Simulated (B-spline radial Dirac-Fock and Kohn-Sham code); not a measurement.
**1s emission of Sg⁶⁺**

System: seaborgium as Sg⁶⁺, [Rn] 5f14 (predicted ground configuration).

The run's input, task.json:

```json
{"items": [{
  "Z": 106,
  "q": 6,
  "cfg": [[1, 0, 2], [2, 0, 2], [2, 1, 6], [3, 0, 2], [3, 1, 6], [3, 2, 10], [4, 0, 2], [4, 1, 6], [4, 2, 10], [4, 3, 14], [5, 0, 2], [5, 1, 6], [5, 2, 10], [5, 3, 14], [6, 0, 2], [6, 1, 6]],
  "A": 269,
  "rrms": 5.9666,
  "do": ["binding", "quiet", "decay"],
  "holes": ["K", "L1", "L2", "L3", "M1", "M2", "M3", "M4", "M5", "N1", "N2", "N3", "N4", "N5", "N6", "N7"]
}]}
```

Run with: `python xray_run.py task.json out`

The computed values come from a radial B-spline solver: independent-particle radiative and Coulomb Auger rates from relativistic LDA hole-state orbitals, with Dirac-Fock energies.

```tsv
line	multipole	energy (eV)	rate (s⁻¹)	share (%)
K-L1	M1	131917.4	8.50e+14	0.352
K-L2	E1	132949.7	7.47e+16	31.0
K-L3	E1	140818.8	1.10e+17	45.7
K-M1	M1	156008.3	2.75e+14	0.114
K-M2	E1	156484.7	1.28e+16	5.30
K-M3	E1	158376.7	2.63e+16	10.9
K-M4	E2	159100.8	6.16e+14	0.255
K-M5	E2	159442.5	6.36e+14	0.264
K-N1	M1	162291.5	8.44e+13	0.0350
K-N2	E1	162517.1	3.30e+15	1.37
K-N3	E1	163047.9	7.32e+15	3.03
K-N4	E2	163397.5	2.00e+14	0.0830
K-N5	E2	163488.1	2.09e+14	0.0867
K-O2	E1	164233.0	9.03e+14	0.374
K-O3	E1	164375.1	2.00e+15	0.827
K-O4	E2	164519.2	5.03e+13	0.0209
K-O5	E2	164540.2	5.19e+13	0.0215
K-P2	E1	164679.4	1.81e+14	0.0750
K-P3	E1	164707.8	3.75e+14	0.155
```

The listed lines hold 100.0 % of the radiative rate. The radiative width is 159 eV in the length form and 163 eV in the velocity form; the two differ because the transition energies are not eigenvalue differences of the potential that gave the orbitals. Kα2/Kα1 is 0.677 and Kβ/Kα is 0.299.
